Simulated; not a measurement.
Someone proposes this structure and relaxes it. Al(Me)(OH)2 (intended: SMILES [CH3][Al]([OH])[OH]), torsions set: O6-Al1-C2-H3 = 60 deg.

```xyz
9

Al     0.4246     0.3830     0.0465
C     -1.0774    -0.9203    -0.0967
H     -1.2456    -1.2039    -1.1331
H     -2.0010    -0.5049     0.2961
H     -0.8566    -1.8370     0.4450
O      0.2819     1.8195    -0.7478
H      0.2630     2.6438    -1.2074
O      1.7429    -0.0363     0.9397
H      2.4682    -0.3438     1.4575
```
Charge 0, spin multiplicity 1.

Does this structure survive relaxation with B3LYP (VWN5)/def2-TZVP, restricted, and what comes out?

After 10 energy evaluations the energy has fallen by 7.80 kcal/mol and the intended bonds are there. The end point (Cs): probably a shallow saddle point (30i cm⁻¹; another run reaches a lower structure with the same bonds). The set torsions now read 59°.

Final geometry:
```xyz
9

Al     0.3394     0.4127    -0.0272
C     -1.0366    -0.9631    -0.0621
H     -1.2366    -1.2821    -1.0888
H     -1.9790    -0.5759     0.3350
H     -0.7678    -1.8487     0.5174
O      0.0659     1.8511    -0.8898
H      0.6974     2.5718    -0.9185
O      1.8200     0.2959     0.8089
H      2.0974    -0.4615     1.3249
```

Bonds are judged by distance (1.2 times the sum of covalent radii, 1.32 for bridging hydrogen, 1.5 where pieces are held stiffly; atoms across a flat four-ring of two O, N, S or halogen bridges, and doubly bridged s-block atoms, are not joined).
